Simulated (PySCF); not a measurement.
Input of a response calculation (the driver script's job line, then coordinates in Å):

```
{"job": {"kind": "uv", "xc": "wB97X-D", "basis": "def2-SVPD", "dynamic": true, "nstates": 6, "ntriplets": 0, "group": "solv-GULLEWVARWLWEG-KNVOCYPGSA-N-uv", "role": "base"}, "charge": 0, "multiplicity": 1}
C      2.061406     1.232877    -0.031926
Si     1.343095    -0.494089     0.119109
C     -0.053777    -0.615800     1.410404
Si    -1.278262    -0.610205    -0.033468
C     -2.040209     1.109409    -0.260191
Cl    -3.002826     1.525150     1.195537
C      0.120175    -0.916662    -1.285633
H      2.615255     1.508872     0.878831
H      1.264573     1.977951    -0.182154
H      2.752855     1.296661    -0.886586
H      2.443958    -1.494655     0.296714
H     -0.162141     0.188212     2.153310
H     -0.043328    -1.580293     1.944218
H     -2.386632    -1.612969     0.004533
H     -1.269214     1.884582    -0.382739
H     -2.709273     1.156376    -1.132050
H      0.179870    -1.981366    -1.568190
H      0.149530    -0.316974    -2.207486
```

The calculation used TDDFT wB97X-D/def2-SVPD, vertical, gas phase, core orbitals frozen in the response in PySCF. Job line and output are in the format of a driver script around the code.

Question: Give the output.

Answer: 
```
coarse grid: 16040 points
cycle   1  E = -1197.5705429818  dE =  5.741e-01  |g| = 4.226e-01  |ddm| = 5.205e+00
cycle   2  E = -1197.5944779883  dE = -2.394e-02  |g| = 3.281e-01  |ddm| = 1.121e+00
cycle   3  E = -1197.6223269213  dE = -2.785e-02  |g| = 3.987e-02  |ddm| = 4.836e-01
cycle   4  E = -1197.6227911865  dE = -4.643e-04  |g| = 1.838e-02  |ddm| = 1.043e-01
cycle   5  E = -1197.6228820119  dE = -9.083e-05  |g| = 3.036e-03  |ddm| = 3.885e-02
cycle   6  E = -1197.6228852439  dE = -3.232e-06  |g| = 1.069e-03  |ddm| = 8.753e-03
final grid: 139528 points
cycle   7  E = -1197.7776253949  dE = -9.351e-05  |g| = 4.586e-03  |ddm| = 1.417e-01
cycle   8  E = -1197.7776284448  dE = -3.050e-06  |g| = 3.283e-03  |ddm| = 2.246e-02
cycle   9  E = -1197.7776311551  dE = -2.710e-06  |g| = 5.254e-04  |ddm| = 5.260e-03
cycle  10  E = -1197.7776312402  dE = -8.509e-08  |g| = 1.908e-04  |ddm| = 1.629e-03
cycle  11  E = -1197.7776312511  dE = -1.092e-08  |g| = 4.293e-05  |ddm| = 4.001e-04
cycle  12  E = -1197.7776312518  dE = -6.776e-10  |g| = 1.408e-05  |ddm| = 1.171e-04
converged SCF energy = -1197.7776312518

Static polarisability (au): isotropic 110.860, principal 98.720 104.738 129.121

Singlet excitations
state   eV       nm        f      main configurations
  1   6.6353    186.9   0.02447   H->L 0.67, H-1->L 0.12
  2   6.9725    177.8   0.00512   H-1->L 0.35, H->L 0.12, H->L+1 0.11
  3   7.1433    173.6   0.01239   H->L+1 0.40, H->L+3 0.19, H->L+5 0.13
  4   7.2401    171.2   0.00328   H-3->L 0.64, H-3->L+5 0.10, H-3->L+4 0.08
  5   7.5649    163.9   0.00382   H->L+2 0.44, H->L+1 0.16, H->L+5 0.16
  6   7.6054    163.0   0.01043   H-2->L 0.18, H-1->L+1 0.14, H-2->L+3 0.11
```

One conformer (not necessarily the lowest) at the PBE0-D3(BJ)/def2-SVP geometry, without solvent, vibrations or thermal averaging.

The SCF starts on a coarse grid; the energy jumps when the final grid takes over, and dE counts afresh there. H and L stand for HOMO and LUMO.

Cost: about 1.8 min of CPU time on one thread; the machine was shared, so the figure is rough.

Shape of the structure used: `[CH3:1][Si@H:2]1[CH2:3][Si@@H:4]([CH2:5][Cl:6])[CH2:7]1`: C3–Si4–C5–Cl6 -64°.

Note: wB97X-D ran without an empirical dispersion term, which enters the total energy and its gradient alone.
